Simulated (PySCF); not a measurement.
Input for PySCF:
```python
from pyscf import gto, scf, dft

mol = gto.M(
    atom='''
O     0.00700000    0.37900000   -0.00000000
H    -0.77590000   -0.17530000   -0.00000000
H     0.76890000   -0.20370000    0.00000000
''',
    basis='def2-svp',
    spin=2,
    verbose=4,
)

mf = dft.UKS(mol)
mf.xc = 'm06l'
mf.kernel()
mf.analyze()
```

**Question.** What does this run give for the nuclear repulsion energy, dipole moment, HOMO energy, number of basis functions?

**Answer.** 
```yaml
nuclear_repulsion_energy: 9.1693 Eh
dipole_moment: 0.61 D
HOMO energy: -1.35 eV
number_of_basis_functions: 24
```

These values belong to the state on which the SCF converged, which isn't shown to be the lowest.
